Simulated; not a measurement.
# Two structures, one formula

The two ends of one reaction step of C$_{2}$H$_{10}$OSi, singlet (PBE0-D4/def2-TZVP).

A:

```json
{"atom": "Si1", "x (Å)": "-1.1699", "y (Å)": "0.5559", "z (Å)": "-1.1063"}
{"atom": "H2", "x (Å)": "-0.5316", "y (Å)": "1.8186", "z (Å)": "-0.6313"}
{"atom": "H3", "x (Å)": "-0.1072", "y (Å)": "-0.2956", "z (Å)": "-1.7061"}
{"atom": "H4", "x (Å)": "-2.1164", "y (Å)": "0.9307", "z (Å)": "-2.1938"}
{"atom": "C5", "x (Å)": "-2.0540", "y (Å)": "-0.3196", "z (Å)": "0.2838"}
{"atom": "H6", "x (Å)": "1.1867", "y (Å)": "1.0804", "z (Å)": "0.7605"}
{"atom": "O7", "x (Å)": "1.2402", "y (Å)": "0.1951", "z (Å)": "1.1285"}
{"atom": "C8", "x (Å)": "2.3417", "y (Å)": "-0.4681", "z (Å)": "0.5482"}
{"atom": "H9", "x (Å)": "-1.3388", "y (Å)": "-0.5694", "z (Å)": "1.0695"}
{"atom": "H10", "x (Å)": "-2.8358", "y (Å)": "0.3138", "z (Å)": "0.7086"}
{"atom": "H11", "x (Å)": "-2.5202", "y (Å)": "-1.2405", "z (Å)": "-0.0736"}
{"atom": "H12", "x (Å)": "2.2424", "y (Å)": "-0.5608", "z (Å)": "-0.5397"}
{"atom": "H13", "x (Å)": "3.2910", "y (Å)": "0.0305", "z (Å)": "0.7767"}
{"atom": "H14", "x (Å)": "2.3723", "y (Å)": "-1.4709", "z (Å)": "0.9751"}
```

B:

```csv
atom,x (Å),y (Å),z (Å)
Si1,-0.4651,-0.8179,-0.6797
H2,0.2768,2.5231,2.2193
H3,-0.2099,-2.2511,-0.3485
H4,-0.3584,-0.6776,-2.1621
C5,-2.1256,-0.2659,-0.0649
H6,0.3051,1.9670,1.7197
O7,0.6682,0.1296,0.0497
C8,2.0475,-0.0150,-0.1872
H9,-2.1929,-0.3760,1.0195
H10,-2.3022,0.7823,-0.3155
H11,-2.9189,-0.8649,-0.5197
H12,2.2942,0.1541,-1.2421
H13,2.5792,0.7249,0.4142
H14,2.4021,-1.0126,0.0976
```

Program: an electronic-structure code. Basis: def2-TZVPP. Cores are frozen in the correlated methods. B3LYP uses VWN-RPA correlation.

Problem. Which structure is lower at CCSD(T), and by how much? (An estimate is asked for; the value comes from the calculation.)

Solution. By the calculation: B, by 15.64 kcal/mol (electronic energy, against the other). By their contacts, A is a complex of CH₆Si ([CH3][SiH3]) + CH₄O ([CH3][OH]) and B is a complex of C₂H₈OSi (CO[SiH2]C) + H₂.

All methods give the same order:

| method | E(B) − E(A) (kcal/mol) |
| --- | --- |
| SPW92 | -13.78 |
| PBE-D4 | -14.02 |
| BLYP-D4 | -16.31 |
| r2SCAN-D4 | -16.35 |
| B97M-V | -15.55 |
| PBE0-D4 | -14.12 |
| B3LYP-D4 | -16.10 |
| r2SCAN0-D4 | -15.94 |
| BHLYP-D4 | -16.33 |
| CAM-B3LYP-D4 | -16.15 |
| wB97X-V | -15.38 |
| wB97M-V | -15.73 |
| B2PLYP | -16.29 |
| PBE-QIDH | -15.49 |
| RPA on PBE | -15.30 |
| HF | -15.69 |
| MP2 | -17.47 |
| CCSD | -15.32 |
| CCSD(T) | -15.64 |

The T1 diagnostic stays at or below 0.011.

Labels in which every atom is bracketed show which atoms are joined, not bond orders.

For scale, one of the runs: CCSD(T)/def2-TZVPP, 275 basis functions, launched by `dft run in.yaml --threads 8 --pin off --events-out ev --progress --plain --max-ram 19148MiB`. Time: 32 s of wall clock on 8 CPU threads of an AMD EPYC 9R45; the host was shared. Peak host memory: 7.5 GiB.
